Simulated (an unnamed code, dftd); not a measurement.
Species: HSiOF, charge 0, singlet. HSiOF (SMILES O[Si]F).
B3LYP-D3(BJ)/def2-TZVP minimum from the unnamed code:
```
O
H 1 0.9658
Si 1 1.6433 2 121.03
F 3 1.6279 1 101.75 2 0.00
```

Property: enthalpy of formation at 298 K (by atomisation, with harmonic B3LYP-D3(BJ) thermal terms and the atoms' measured values of the G2/97 table; no spin-orbit terms), in kcal/mol. UHF or UKS for unpaired electrons; spin-orbit terms are left out. Correlated methods leave the cores frozen. Rows without X2C or -DK are non-relativistic. CBS(X,Y): correlation extrapolated as X^-3, Hartree-Fock from the larger set (Q,5: extrapolated as (X+1)exp(-9√X)). A bracket is a step between two methods taken in the basis named. Functionals run without relativity, which enters their misses. Double hybrids freeze cores in their MP2 part. 'core' is core correlation in cc-pwCVTZ (1s frozen past Ne), 'X2C' scalar relativity in cc-pVTZ-DK, both at CCSD(T). For partners of very few electrons the exact lower level stands in for a higher one.

```
level                                                                                        program  enthalpy of formation at 298 K (kcal/mol)  difference against the last row
------------------------------------------------------------------------------------  --------------  -----------------------------------------  -------------------------------
HF/cc-pV(D+d)Z                                                                               unnamed                                        3.2                            140.9
HF/CBS(cc-pV(Q+d)Z,cc-pV(5+d)Z)                                                              unnamed                                      -18.1                            119.6
PBE-D3(BJ)/def2-TZVPD                                                                unnamed + dftd3                                     -140.5                             -2.8
B3LYP-D4/def2-TZVPD                                                                  unnamed + dftd4                                     -131.3                              6.4
PBE0-D3(BJ)/def2-TZVPD                                                               unnamed + dftd3                                     -125.7                             12.0
CAM-B3LYP/def2-TZVPD                                                                         unnamed                                     -134.3                              3.4
wB97M-V/def2-TZVPD                                                                           unnamed                                     -137.3                              0.4
B2PLYP-D4/def2-TZVPD                                                                 unnamed + dftd4                                     -130.9                              6.8
MP2/cc-pV(D+d)Z                                                                              unnamed                                     -102.1                             35.6
MP2/cc-pV(Q+d)Z                                                                              unnamed                                     -147.2                             -9.5
CCSD(T)/cc-pV(Q+d)Z                                                                          unnamed                                     -132.0                              5.7
CCSDT(Q)/cc-pV(D+d)Z                                                                         unnamed                                      -89.1                             48.6
CCSD(T)/CBS(cc-pV(Q+d)Z,cc-pV(5+d)Z) + [CCSDT(Q) - CCSD(T)]/cc-pV(T+d)Z + core + X2C         unnamed                                     -137.7                              0.0
```
